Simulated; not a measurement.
Values are calculated unless marked as measured or tabulated.
Effect of the nuclear size on the hassium ion Hs3+, [Rn] 5f14 6d4 7s1. Code: a radial shooting solver on a logarithmic mesh with Libxc functionals. Model: Dirac Kohn-Sham, LDA (Slater exchange, Perdew-Wang correlation), spin-unpolarised, spherical densities, finite nucleus; open shells are shared between the two j in proportion to 2j + 1; Fermi nuclear charge, rms radius 5.97 fm. The rms radius is varied about that value; shifts are against it.

| rms radius (fm) | total energy shift (eV) | density at nucleus (e/bohr^3) | 1s1/2 shift (meV) | 2s1/2 shift (meV) | 6s1/2 shift (meV) | 6p1/2 shift (meV) | 7s1/2 shift (meV) | 6d5/2 shift (meV) | 7p1/2 (empty) shift (meV) |
|---|---|---|---|---|---|---|---|---|---|
| 5.185 | -436 | 2.755e+07 | -159000 | -32200 | -144 | -14.5 | -22.6 | 4.83 | -1.08 |
| 5.5549 | -231 | 2.6e+07 | -84000 | -17000 | -76.0 | -7.70 | -11.9 | 2.56 | -0.577 |
| 5.9666 | 0 | 2.448e+07 | 0.000 | 0.000 | 0.000 | 0.000 | 0.000 | 0.000 | 0.000 |
| 6.4141 | 254 | 2.304e+07 | 92400 | 18700 | 83.5 | 8.52 | 13.1 | -2.81 | 0.641 |
| 6.8914 | 528 | 2.168e+07 | 192000 | 38900 | 173 | 17.8 | 27.2 | -5.85 | 1.34 |

Slopes of the eigenvalues against <r^2> in GHz/fm^2, as finite differences over the two radii next to the reference (eigenvalue slopes, not the field-shift constants of lines): 1s1/2 4150000, 2s1/2 840000, 6s1/2 3750, 6p1/2 381, 7s1/2 589, 6d5/2 -126, 7p1/2 (empty) 28.6.

Cost: 5 timed runs behind this took 0.32 to 0.35 s of wall time each (median 0.33 s), on one thread (processor not recorded).
